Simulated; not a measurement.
All-electron atom: the dubnium ion Db+ in [Rn] 5f14 6d2 7s2.

Method: scalar-relativistic Kohn-Sham, LDA (Slater exchange, VWN5 correlation), spin-polarised, spherical densities, finite nucleus; open shells are filled with parallel spins first (spin-orbit coupling, left out, can overturn this in heavy ions); Fermi nuclear charge, rms radius 5.96 fm (estimated from 0.836 A^(1/3) + 0.57 fm); hard spherical wall at 5 bohr; computed with a radial shooting solver on a logarithmic mesh with Libxc functionals.

Energy parts (hartree):
part                        energy
total                  -39429.2786
kinetic                 49606.6534
electron-nucleus      -102775.0039
Hartree                 14323.8560
exchange-correlation     -584.7842

Orbitals (lengths in bohr, moments of r in powers of bohr; r(90%) holds 90 % of the orbital's charge):
| orbital | occ. | eigenvalue (hartree) | <1/r> | r(90%) |
|---|---|---|---|---|
| 1s down | 1 | -5935.745 | 159.5 | 0.0208 |
| 1s up | 1 | -5935.745 | 159.5 | 0.0208 |
| 2s up | 1 | -1171.715 | 37.70 | 0.0730 |
| 2s down | 1 | -1171.714 | 37.70 | 0.0730 |
| 2p up | 3 | -918.9065 | 28.72 | 0.0743 |
| 2p down | 3 | -918.9052 | 28.72 | 0.0743 |
| 3s up | 1 | -308.1484 | 13.65 | 0.177 |
| 3s down | 1 | -308.1479 | 13.65 | 0.177 |
| 3p up | 3 | -239.9577 | 11.19 | 0.192 |
| 3p down | 3 | -239.9572 | 11.19 | 0.192 |
| 3d up | 5 | -192.5841 | 10.19 | 0.181 |
| 3d down | 5 | -192.5832 | 10.19 | 0.181 |
| 4s up | 1 | -84.64136 | 5.988 | 0.368 |
| 4s down | 1 | -84.64025 | 5.988 | 0.368 |
| 4p up | 3 | -62.50007 | 5.036 | 0.409 |
| 4p down | 3 | -62.49898 | 5.036 | 0.409 |
| 4d up | 5 | -44.45805 | 4.530 | 0.431 |
| 4d down | 5 | -44.45680 | 4.530 | 0.431 |
| 4f up | 7 | -26.80060 | 4.186 | 0.429 |
| 4f down | 7 | -26.79945 | 4.186 | 0.429 |
| 5s up | 1 | -20.49832 | 2.809 | 0.725 |
| 5s down | 1 | -20.49593 | 2.809 | 0.725 |
| 5p up | 3 | -13.25644 | 2.349 | 0.836 |
| 5p down | 3 | -13.25425 | 2.349 | 0.836 |
| 5d up | 5 | -6.90922 | 1.984 | 0.977 |
| 5d down | 5 | -6.90668 | 1.985 | 0.977 |
| 6s up | 1 | -3.35070 | 1.207 | 1.58 |
| 6s down | 1 | -3.33542 | 1.210 | 1.57 |
| 6p up | 3 | -1.63139 | 0.9180 | 2.04 |
| 6p down | 3 | -1.60278 | 0.9231 | 2.03 |
| 5f up | 7 | -1.12305 | 1.463 | 1.41 |
| 5f down | 7 | -1.11460 | 1.467 | 1.40 |
| 7s up | 1 | -0.44021 | 0.4718 | 3.62 |
| 7s down | 1 | -0.40379 | 0.4676 | 3.64 |
| 6d up | 2 | -0.35288 | 0.5814 | 3.19 |
| 6d down | 0 | -0.31328 | 0.5810 | 3.22 |
| 7p up | 0 | -0.08247 | 0.4182 | 3.97 |
| 7p down | 0 | -0.05494 | 0.4139 | 3.98 |
| 6f up | 0 | 0.34336 | 0.3804 | 4.03 |
| 6f down | 0 | 0.37229 | 0.3753 | 4.05 |
| 7d up | 0 | 0.44286 | 0.4579 | 4.20 |
| 7d down | 0 | 0.46498 | 0.4592 | 4.20 |

The highest occupied level is 6d up at -9.602 eV. Spin moment in Bohr magnetons: 2. The density falls to 0.001 e/bohr^3 at r = 4.18 bohr.

Run time: the run behind this needed 0.43 s of wall time on one thread (processor not recorded).
